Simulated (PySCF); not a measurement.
Q: Write Cartesian coordinates for `C(/[BH2-][PH3+])=N\C` as optimised with PBE0-D3(BJ)/def2-SVP.

A: 
```xyz
14
C2H9BNP angstrom
C      2.1809    0.6721   -0.0673
N      0.8009    0.3204    0.1180
C      0.4857   -0.7315    0.7718
B     -1.0507   -1.0981    0.9656
P     -1.8868    0.3898    0.0210
H      2.8849   -0.0394    0.4092
H      2.4146    0.7252   -1.1441
H      2.3718    1.6785    0.3417
H      1.2912   -1.3746    1.1955
H     -1.4712   -1.0399    2.1131
H     -1.4312   -2.1091    0.3910
H     -1.6282    0.5372   -1.3579
H     -1.6628    1.6978    0.4996
H     -3.3063    0.3562    0.0150
```

Any rigid rotation of these coordinates is as good. Atoms count from 1 in this order. The 5 heavy atoms lie in one plane (0.001 Å rms). Of the pairs four or more bonds apart, H6···H9 is among the closest relative to their van der Waals radii: 2.22 Å, 93 % of the sum of Bondi's values. P5 (phosphorus bonded to B and 3 H) is distorted tetrahedral (angles from 100.5° to 118.3°). B4 (four-coordinate boron) is distorted tetrahedral (angles from 100.3° to 115.8°).

Bonds between heavy atoms (Å): C1–N2 1.436, N2=C3 1.278, C3–B4 1.591, B4–P5 1.951.

Computed, not measured: PBE0-D3(BJ)/def2-SVP geometry optimisation, gas phase (PySCF).

Point group: Cs (every atom within 0.08 Å of its image). Not checked by PBE0-D3(BJ)/def2-SVP frequencies. The numbers are those of one conformer (N2–C3–B4–P5 0°).

Run time: the PBE0-D3(BJ)/def2-SVP geometry optimisation behind this (14 atoms in its input) took 38 s of wall time on one thread of Arm Neoverse V1, with a peak memory of 0.49 GiB. The host was shared with other jobs.
